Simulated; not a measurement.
Geometry (Å), basis def2-TZVPD:
```xyz
3

Li    -1.02563    -0.63877    -0.86919
O      0.28597     0.13039     0.24605
H      0.78910     0.87315     0.63914
```

Output of a run of the program:

```
WARN dft: RAYON_NUM_THREADS=1 ignored (pool sized by the plan → 1); use --threads N
Functional definition: PBE
integrals: 0.01 GiB planned
400 factors; their error is unknown
mean field: 0.13 GiB planned
mean field evaluation 1: about -2244.8960 eV, gradient 6.4e1 eV
mean field evaluation 2: about -2204.9431 eV, gradient 1.1e2 eV
mean field evaluation 4: about -2257.9581 eV, gradient 5.4e-1 eV
mean field evaluation 8: about -2257.9534 eV, gradient 1.6e-1 eV
mean field evaluation 16: about -2257.9534 eV, gradient 1.0e-5 eV
mean field evaluation 32: about -2257.8770 eV, gradient 8.4e-1 eV
mean field -2257.95341269 eV, -82.9782574205 hartree, gradient 7.9e-6 eV, S^2 0.752215; 4 other end points of the search recorded, 0 dependent functions left out
the calculation of the forces begins
reference -2257.95344650 eV, -82.9782586629 hartree; 6, 5 occupied and 60, 61 virtual orbitals, 400 factors
Total energy: -2257.95344650 eV, -82.9782586629 hartree
Atom 0 at    -1.025625    -0.638768    -0.869190 Å, force    -0.060852    -0.015151    -0.053335 eV/Å
Atom 1 at     0.285972     0.130394     0.246054 Å, force    -0.117325    -0.301420    -0.081719 eV/Å
Atom 2 at     0.789100     0.873152     0.639136 Å, force     0.178178     0.316571     0.135054 eV/Å
Dipole moment:    -0.682137    -0.266164    -0.590401 e Å
```

**Question.** Write an input that produces this run.

**Answer.** This is not unique; one that fits is 
Input:
```yaml
crystal:
  periodic: [false, false, false]
  atoms:
    - {symbol: Li, position_ang: [-1.02562525, -0.63876841, -0.86919036]}
    - {symbol: O, position_ang: [0.28597198, 0.13039418, 0.24605443]}
    - {symbol: H, position_ang: [0.78909988, 0.87315175, 0.63913559]}
basis:
  gaussian:
    orbitals: def2-TZVPD
hamiltonian:
  xc: {name: PBE}
total_charge: 1
magnetization: {spin_polarized: true, initial_magnetization: 1}
output: {forces: true}
```
